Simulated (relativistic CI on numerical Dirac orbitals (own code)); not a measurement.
Method of calculation: Dirac-Coulomb-Breit CI, orbitals from a KLI potential per configuration, QED by a radiative potential, unscaled Slater integrals (own radial code, finite nucleus).

Configuration list (outside the closed core [Kr] 4d10 4f14): 5s2 5p6 5d4, 5s2 5p6 5d3 5f, 5s2 5p5 5d5, 5s2 5p6 5d3 6s, 5s2 5p6 5d3 5g, 5s2 5p6 5d3 6p, 5s 5p6 5d5, 5s2 5p5 5d4 5f, 5s2 5p6 5d2 5f 6s, 5s2 5p6 5d2 6s 6p, 5s2 5p6 5d3 6d, 5s2 5p5 5d4 5g, 5s 5p6 5d4 5f, 5s2 5p5 5d4 6s, 5s2 5p6 5d3 7s, 5s2 5p6 5d3 6f, 5s2 5p6 5d3 7p, 5s2 5p6 5d3 8s, 5s2 5p6 5d2 5f2, 5s2 5p6 5d 5f3, 5s2 5p6 5d 5f2 6s, 5s2 5p6 5d 5f2 5g, 5s2 5p6 5d 5f2 6p, 5s2 5p6 5d2 6s2, 5s2 5p6 5d 5f 6s2, 5s2 5p6 5d 5g 6s2, 5s2 5p6 5d 6s2 6p, 5s2 5p6 5d2 6p2, 5s2 5p6 5d 5f 6p2, 5s2 5p6 5d 6s 6p2, 5s2 5p6 5d 5g 6p2, 5s2 5p6 5d 6p3, 5p6 5d6, 5p5 5d7. Double excitations out of closed p, d and f shells are left out; levels of such configurations are missing from the list, as are those of other unlisted configurations, and high levels can miss mixing partners. These lack a partner that the ground configuration has and come out too high: 5s2 5p5 5d4 5f, 5s2 5p6 5d3 6d, 5s2 5p5 5d4 5g, 5s 5p6 5d4 5f, 5s2 5p5 5d4 6s.

At this charge energies of transitions that change n are usually good to better than 1 %, and those within a shell (Δn = 0) to a few per cent. Terms inside the open d or f shell come out 10 to 20 % too wide with unscaled integrals.

Outline of the computed level scheme of Ra XVII. Lowest level of each configuration: 5s2 5p6 5d4 3P_0 at 0.0000 eV; 5s2 5p6 5d3 6s 5F_1 at 86.8080 eV; 5s2 5p5 5d5 7P°_4 at 90.4470 eV.

LS names give the leading component of a level, which can be under half, so a name can repeat, a term be missing and a line seem to break the LS rules.

Time and hardware: the run behind this needed 27 s (wall time) on one thread of Intel Xeon Platinum 8259CL (Skylake/Cascade Lake). The host was shared, so the time is rough.
